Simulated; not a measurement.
System: H$_{4}$BOF, charge 0, singlet. H4BOF (SMILES BF.O).
B3LYP-D3(BJ)/def2-TZVP minimum from the program:
```
B
F 1 1.3765
H 1 1.2005 2 115.49
H 1 1.2005 3 119.83 2 145.38
O 1 1.7794 3 99.51 4 106.81
H 5 0.9678 1 108.18 3 176.39
H 5 0.9678 6 106.88 1 116.28
```
Charge 0, spin multiplicity 1.

Total energies in cc-pVDZ, 20 correlated electrons, 3 frozen orbitals. Radicals and triplets start from unrestricted determinants; spin-orbit coupling is neglected. Correlated methods leave the cores frozen. No relativity.

```csv
method,program,energy (Eh),minus CCSDT(Q) (mEh)
HF,unnamed code,-201.36356,524.49
MP2,unnamed code,-201.85200,36.05
CCSD,unnamed code,-201.87717,10.87
CCSD(T),unnamed code,-201.88648,1.56
CCSDT(Q),unnamed code,-201.88805,0.00
```

Rough core times of the program's runs on a shared machine: CCSD(T) under 20 s, CCSDT(Q) 3 min.
